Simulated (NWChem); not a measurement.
```csv
,SMILES,formula,geometry optimised at
A,CC#CB(F)N,C3H5BFN,PBE-D3(BJ)/def2-SVP
B,C(=CF)=COC,C4H5FO,PBE0/def2-SVP
C,[O]=[Cr]([F])(=[S])[Br],CrSOBrF,B3LYP/6-31G* (spherical d)
D,ClC(Br)Br,CHBr2Cl,PBE-D3(BJ)/def2-SVP
```

Problem. Rank by dipole moment, lowest first, as NWChem gives it at SCAN/6-31G*. Flexible species stand in one conformer each, which need not be the lowest.

Solution. C (0.59 D), D (1.16 D), B (1.48 D), A (2.43 D)
